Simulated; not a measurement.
Reaction (redistribution): `O=C=N[Si](F)(F)F` + `O[SiH2][AlH2]` → `F[Si](F)(F)[AlH2]` + `O=C=N[SiH2]O`

Isolated molecules relaxed with PBE0-D4/def2-TZVP; ΔE leaves out vibrations. CCSD(T)/CBS is the MP2 limit (def2-TZVPP, def2-QZVPP) plus CCSD(T) − MP2 in def2-TZVPP, frozen cores. DFT in def2-TZVPP. Each species was taken in one conformer, which may not be the lowest.

CCSD(T)/CBS gives -0.10 eV.

(1) Another level gave -0.10 eV. Which?
A. revPBE/def2-TZVPP
B. BLYP/def2-TZVPP
C. r2SCANh/def2-TZVPP
D. BHLYP/def2-TZVPP

Largest T1 diagnostic among the species: 0.015.

## Answers

(1) D. BHLYP -0.10, r2SCANh -0.05, BLYP -0.19, revPBE -0.14 eV.

From BLYP to BHLYP (50 % exact exchange), in def2-TZVPP and without D4, ΔE moves by +0.09 eV. At CCSD(T), def2-SVP lies +0.05 eV from the extrapolated value and def2-TZVPP +0.03 eV. Leaving LDA and LC-ωPBE aside and taking each functional with its dispersion term where it has one, the values, not all of them listed here, spread over 0.20 eV, from BLYP-D4 to B97M-V. LDA lies +0.05 eV from PBE without D4.

CCSD(T)/CBS has its own doubt, a few kJ/mol and more with outer-core shells, so smaller differences from it don't rank the levels.

Wall times of runs on species here (7 to 8 atoms): BLYP-D4/def2-TZVPP single point (4 runs), 1.6 to 2.8 s each; PBE0-D4/def2-TZVP vibrational analysis (4 runs), 1.8 to 2.4 min each. They ran on 2 to 4 threads of various Arm Neoverse and Intel Xeon processors (where recorded). Some hosts were shared, and the program was a development build.
